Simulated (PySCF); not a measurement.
Species: C4H8FO2 (doublet state).
Atom-mapped SMILES: `[CH2:1][O:2][CH2:3][CH2:4][O:5][CH2:6][F:7]` (hydrogens: H8, H9 on C1; H10, H11 on C3; H12, H13 on C4; H14, H15 on C6)

Geometry (GFN2-xTB, Å), atoms numbered from 1 in this order:
```xyz
15
C4H8FO2 angstrom
C      2.6492    0.5232    0.2670
O      2.1185   -0.1870   -0.7692
C      0.9175   -0.8580   -0.5046
C     -0.2559    0.1207   -0.3786
O     -1.4413   -0.6324   -0.1634
C     -2.5767    0.1208   -0.0970
F     -2.5949    0.9079    1.0344
H      2.3924    0.2500    1.2756
H      3.5972    0.9661    0.0365
H      0.7427   -1.5312   -1.3469
H      0.9869   -1.4485    0.4184
H     -0.3468    0.7146   -1.2991
H     -0.0777    0.8028    0.4626
H     -3.4303   -0.5611   -0.0248
H     -2.6849    0.8201   -0.9442
```

The hyperfine couplings belong to this conformer and change with its torsions.

Method used: PySCF 2.14.0, UKS B3LYP, pcH-1 on C F H O, non-relativistic, mean-field spin-orbit, GIAO. Isolated species at its GFN2-xTB geometry (one conformer only). A GFN2-xTB geometry isn't a minimum of the functional, and hyperfine couplings can be far from their values at a DFT geometry. No stability test was run, so a lower SCF solution isn't excluded.

Q: Give the isotropic g value and a_iso(13C) at C1.

A: g_iso = 2.00335 and a = +141.83 MHz, or +5.058 mT (Mulliken spin population +0.92). 13C makes up about 1.07 % of the natural element, so this concerns labelled samples or satellites.

Q: Take this nucleus alone (I = 1/2, g_N = 1.4048) with S = 1/2. Where do its 2 lines fall at 9.444 GHz to first order, to second order and exactly?

A: B0 = hν/(g μB) = 336.812 mT and a/B0 = 0.0150. B(1) = B0 − a·mI, B(2) = B(1) − a²[I(I+1) − mI²]/(2B0); the exact values solve the Breit–Rabi equation, nuclear Zeeman term included.

```csv
mI,first order (mT),second order (mT),exact (mT),exact − first order
−1/2,339.341,339.322,339.322,-0.019
+1/2,334.283,334.264,334.264,-0.019
```

Q: Someone takes the midpoint and the distance of the outer exact lines at face value. What g and a result?

A: Their midpoint, 336.793 mT, gives an apparent g of 2.00346 (true 2.00335), and their distance over 2I an apparent |a| of 5.059 mT (true 5.058).

Q: Give the zero-field levels of this pair of spins.

A: F = I ± 1/2 = 1 and 0, at a·I/2 = +35.5 MHz and −a(I+1)/2 = -106.4 MHz, that is |a|(I + 1/2) = 141.8 MHz apart; F = 0 lies lower.

Other couplings of abundant isotopes, left aside here: 2 × 1H 41 MHz, 2 × 1H 4 MHz.

Nuclei that the bonding pattern makes equivalent are averaged, as if the motion that swaps them (rotation, inversion, ring flip) were fast. The 1H value of -40.9 MHz is a mean of couplings from -44.4 to -37.5 MHz in this one geometry, not an average over conformers. The 1H value of +4.3 MHz is a mean of couplings from 0.9 to 7.7 MHz in this one geometry, not an average over conformers.

Time and hardware: the PySCF run behind this (15 atoms in its input) took 48 s of wall time on one thread of Arm Neoverse V1, with a peak memory of 0.9 GiB. The host was shared with other jobs, which can slow a run.
